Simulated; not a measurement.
Harmonic frequencies (cm⁻¹) at PBE0-D4/def2-TZVP from the program: 186, 529, 592, 594, 707, 870, 949, 2268, 2283.

Which molecule is it?
A. `Cl[SiH2][SeH]`
B. `N[SiH](Cl)Cl`
C. `O[SiH2]O`
D. `Cl[SiH2]Cl`

D.

Wall-clock times of runs on species here: PBE0-D4/def2-TZVP vibrational analysis (4 runs), 25 to 90 s each. They ran on 2 to 4 threads of AMD EPYC 7R13 or Arm Neoverse V1 (where recorded). Some shared hosts; development build.
